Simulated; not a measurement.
Problem. Charge is removed step by step from the 5s1/2 level of the barium ion Ba+, starting from [Xe] 6s1. Level of theory: Dirac Kohn-Sham, BLYP, spin-unpolarised, spherical densities, point nucleus (a radial shooting solver on a logarithmic mesh with Libxc functionals). At the starting occupation the eigenvalue is -39.075 eV. Estimate the energy to remove one whole electron from this level, the eigenvalue at the end, and how far E(n) bends from a straight line.

Solution. Delta-SCF 44.840 eV; final eigenvalue -50.750 eV; the deviation from the straight line is -1.460 eV at 0.5 electron removed, the largest on the grid computed. Slater's transition state (half an electron removed) gives 44.804 eV. Integrating minus the eigenvalue over the occupation (Janak's theorem) gives 44.840 eV. The mean slope of the eigenvalue, de/dn, is 11.7 eV per electron.

Run times: 5 timed runs behind this took 0.14 to 0.16 s of wall time each (median 0.15 s), on one thread (processor not recorded).
